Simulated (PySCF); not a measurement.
**Correlation energy of Co²⁺ (cobalt, charge +2)**

[Ar] 3d6 4p1, one real determinant (an excited configuration). Calculation: PySCF 2.14, in def2-TZVPPD; no relativity, point nucleus. Frozen: [Ar]; 7 electrons correlated.

```tsv
level	correlation energy (mhartree)
CCSD	-131.32
(T)	-2.45
CCSD(T)	-133.77
```

Diagnostics: T1 = 0.0065, D1 = 0.0185, largest double amplitude 0.083.

The real determinant used has ⟨L²⟩ near 8 against 12 for a pure F term, so it mixes terms.

Cost of the coupled-cluster step: about 5 core-seconds, for 7 correlated electrons.

The reference is one real determinant that mixes LS terms of this configuration.
